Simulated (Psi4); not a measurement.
AgCl, triplet, geometry from GFN2-xTB (such geometries of metal compounds can be far from the true shape) (the triplet is an excited state: AgCl's ground state is a closed-shell singlet) (all electrons, no relativity).

Here is a job for Psi4.
```
memory 2 GB

molecule {
0 3
Ag   -0.00000000   -0.00000000   -0.65923567
Cl    0.00000000    0.00000000    1.82259273
}

set {
  basis 3-21g
  reference uks
  scf_type pk
}

energy('cam-b3lyp')
print_variables()
```

What does this run give for the dipole moment, number of basis functions?


| Property | Result |
|---|---|
| dipole moment | 0.78 D |
| number of basis functions | 52 |

These values belong to the state on which the SCF converged, which isn't shown to be the lowest.
